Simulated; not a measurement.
The numbers below are computed, except where a source is named.
Correlation energies from several functionals, in hartree. Species: H 1s1; P [Ne] 3s2 3p3; Cu [Ar] 3d10 4s1; Hg77+ [He] 2s1. Level of theory: non-relativistic Kohn-Sham, LDA (Slater exchange, Perdew-Wang correlation), spin-polarised, spherical densities, point nucleus (a radial shooting solver on a logarithmic mesh with Libxc functionals). Every spin shell is full or empty, so the densities are truly spherical. Functionals are evaluated on that one density, not self-consistently.

functional           H         P       Cu      Hg77+
PW92         -0.021698   -1.1123  -2.5436   -0.40183
VWN5         -0.021658   -1.1181  -2.5558   -0.40234
PZ           -0.021838   -1.1075  -2.5387   -0.40265
Chachiyo     -0.021735   -1.0898  -2.5035   -0.39920
LYP                  0  -0.56758  -1.3697  -0.096763
PW91        -0.0063152  -0.57523  -1.4557  -0.098287
r2SCAN               0  -0.52834  -1.3727  -0.063702
Tao-Mo               0  -0.47734  -1.2770  -0.041695

Run times: 4 timed runs behind this needed 0.09 to 0.28 s of wall time each, on one thread (processor not recorded).
